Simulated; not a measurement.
Species: Am LXXIV. Configuration: [Ar] 3d4.

Calculated with a radial shooting solver on a logarithmic mesh with Libxc functionals: scalar-relativistic Kohn-Sham, LB94 model potential, spin-polarised, spherical densities, finite nucleus; open shells are filled with parallel spins first (spin-orbit coupling, left out, can overturn this in heavy ions); Fermi nuclear charge, rms radius 5.9048 fm.

Energy parts (eV):
kinetic: 816900.85
electron-nucleus: -1544572.30
Hartree: 72693.28
(The LB94 potential has no energy functional, so no total or exchange-correlation energy is given.)

Orbitals (lengths in bohr, moments of r in powers of bohr; r(max) is where P^2 peaks):
| orbital | occ. | eigenvalue (eV) | r(max) | <1/r> | <r^2> |
|---|---|---|---|---|---|
| 1s down | 1 | -131669.6 | 0.007655 | 130.1 | 0.0002382 |
| 1s up | 1 | -131668.8 | 0.007655 | 130.1 | 0.0002382 |
| 2s up | 1 | -29598.32 | 0.04581 | 30.85 | 0.003506 |
| 2s down | 1 | -29598.05 | 0.04580 | 30.87 | 0.003501 |
| 2p up | 3 | -25365.13 | 0.03945 | 25.34 | 0.003172 |
| 2p down | 3 | -25365.01 | 0.03945 | 25.35 | 0.003167 |
| 3s up | 1 | -11298.85 | 0.1271 | 11.84 | 0.02095 |
| 3s down | 1 | -11264.91 | 0.1272 | 11.82 | 0.02099 |
| 3p up | 3 | -10101.76 | 0.1295 | 10.31 | 0.02213 |
| 3p down | 3 | -10069.02 | 0.1295 | 10.29 | 0.02218 |
| 3d up | 4 | -9238.161 | 0.1043 | 9.545 | 0.01780 |
| 3d down | 0 | -9206.069 | 0.1042 | 9.548 | 0.01781 |

The highest occupied level is 3d up at -9238.2 eV. The spin density at the nucleus is -11.0 e/bohr^3 (1s 57.5, 2s -496.9, 3s 428.4). The density falls to 0.001 e/bohr^3 at r = 0.46 bohr. Spin moment in Bohr magnetons: 4.

The run behind this took 0.17 s (wall time) on one thread (processor not recorded).
